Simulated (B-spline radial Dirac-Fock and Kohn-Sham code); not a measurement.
Photoemission from Sg⁴⁺ at 4000 eV, detector at θ = 30°, φ = 0°

System: Sg⁴⁺, [Rn] 5f14 6d2 (predicted ground configuration). Method: Dirac-Hartree-Slater photoionisation with a Latter tail; cross sections with all multipoles, angular parameters from the dipole term and its interference with E2. Computed with a B-spline atomic structure program. Thresholds are orbital energies of the model. For linearly polarised light dσ/dΩ = σ/(4π) [1 + β P₂(cos θ) + (δ + γ cos²θ) sin θ cos φ], with θ from the polarisation vector and φ the angle between the beam and the projection of the electron momentum on the plane normal to the polarisation. The dipole factor is 1 + βP₂ and the non-dipole term is the rest of the bracket. Open shells are filled statistically over j.

| subshell | threshold (eV) | σ (kb) | β | γ | δ | dipole factor | non-dipole term | dσ/dΩ (kb/sr) |
| --- | --- | --- | --- | --- | --- | --- | --- | --- |
| 4s | 2457.5 | 7.71 | 1.20 | 1.21 | 0.005 | 1.752 | +0.455 | 1.35 |
| 4p1/2 | 2246.8 | 8.04 | 1.26 | 1.04 | -0.002 | 1.790 | +0.389 | 1.40 |
| 4p3/2 | 1708.2 | 32.4 | 1.26 | 0.28 | -0.001 | 1.789 | +0.103 | 4.87 |
| 4d3/2 | 1374.5 | 42.3 | 1.12 | -0.08 | 0.019 | 1.697 | -0.019 | 5.64 |
| 4d5/2 | 1282.2 | 58.7 | 1.33 | -0.06 | 0.017 | 1.828 | -0.015 | 8.47 |
| 4f5/2 | 841.7 | 36.4 | 1.09 | 0.41 | 0.128 | 1.679 | +0.219 | 5.49 |
| 4f7/2 | 814.9 | 44.6 | 1.07 | 0.45 | 0.129 | 1.669 | +0.235 | 6.76 |
| 5s | 634.6 | 2.75 | 1.36 | 0.86 | -0.003 | 1.847 | +0.321 | 0.475 |
| 5p1/2 | 543.0 | 2.89 | 1.57 | 0.55 | -0.033 | 1.983 | +0.191 | 0.500 |
| 5p3/2 | 395.2 | 9.29 | 1.45 | 0.11 | -0.010 | 1.907 | +0.037 | 1.44 |
| 5d3/2 | 260.1 | 9.65 | 1.30 | -0.04 | 0.025 | 1.813 | -0.002 | 1.39 |
| 5d5/2 | 238.4 | 13.1 | 1.43 | 0.01 | 0.020 | 1.896 | +0.016 | 1.99 |
| 5f5/2 | 83.13 | 5.25 | 1.14 | 0.50 | 0.120 | 1.711 | +0.247 | 0.818 |
| 5f7/2 | 79.13 | 6.33 | 1.11 | 0.54 | 0.120 | 1.693 | +0.263 | 0.985 |
| 6s | 139.5 | 0.653 | 1.39 | 0.79 | -0.005 | 1.871 | +0.294 | 0.112 |
| 6p1/2 | 109.0 | 0.607 | 1.62 | 0.46 | -0.032 | 2.012 | +0.156 | 0.105 |
| 6p3/2 | 81.51 | 1.65 | 1.48 | 0.09 | -0.010 | 1.928 | +0.027 | 0.257 |
| 6d3/2 | 46.57 | 0.213 | 1.33 | -0.03 | 0.026 | 1.830 | +0.003 | 0.0311 |
| 6d5/2 | 44.20 | 0.280 | 1.45 | 0.03 | 0.020 | 1.906 | +0.022 | 0.0429 |
